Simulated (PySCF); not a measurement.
Species: C4H9NO2.
SMILES: `CCCC[N+](=O)[O-]`

Torsions of this conformer, `[CH3:1][CH2:2][CH2:3][CH2:4][N+:5](=[O:6])[O-:7]`: C1–C2–C3–C4 57°, C2–C3–C4–N5 59°, C3–C4–N5–O6 -107°.

The closed-shell ground state was solved at several levels (PySCF, density fitting, gas phase, non-relativistic). Geometry: PBE0-D3(BJ)/def2-SVP, one conformer, isolated molecule.

| level | basis functions | HOMO (eV) | LUMO (eV) | gap (eV) | dipole (D) |
| --- | --- | --- | --- | --- | --- |
| PBE0/def2-SVP | 143 | -8.39 | -1.54 | 6.85 | 3.52 |
| PBE0/aug-cc-pVDZ | 242 | -8.59 | -1.80 | 6.79 | 3.66 |
| PBE0/def2-TZVP | 271 | -8.57 | -1.70 | 6.87 | 3.61 |
| PBE0/pcSseg-0 | 81 | -8.57 | -1.89 | 6.68 | 3.86 |

**Question.** Estimate the row for PBE0/cc-pVDZ, a basis of 143 functions; the other rows only guide the guess.

**Answer.** HOMO -8.25 eV, LUMO -1.38 eV, gap 6.87 eV, dipole 3.42 D.

**Question.** How much does the basis alone move the frontier levels among the 5 PBE0 rows (the withheld one included)?

**Answer.** The HOMO by 0.34 eV and the LUMO by 0.51 eV. By rising basis size (HOMO, LUMO in eV): pcSseg-0 -8.57, -1.89; def2-SVP -8.39, -1.54; cc-pVDZ -8.25, -1.38; aug-cc-pVDZ -8.59, -1.80; def2-TZVP -8.57, -1.70.

**Question.** How far do the dipole and the HOMO energy spread over the levels?

**Answer.** The dipole runs from 3.42 to 3.86 D (mean 3.62 D) and the HOMO from -8.59 to -8.25 eV.

Wall-clock times with 16 atoms in the input: PBE0/pcSseg-0 NMR shielding, 11 s; PBE0/def2-SVP NMR shielding, 22 s; PBE0/cc-pVDZ NMR shielding, 24 s; PBE0/aug-cc-pVDZ NMR shielding, 53 s; PBE0/def2-TZVP NMR shielding, 64 s. They ran on one thread of Arm Neoverse N1. Each time covers all that its run computed. The hosts were shared with other jobs, which can slow a run.
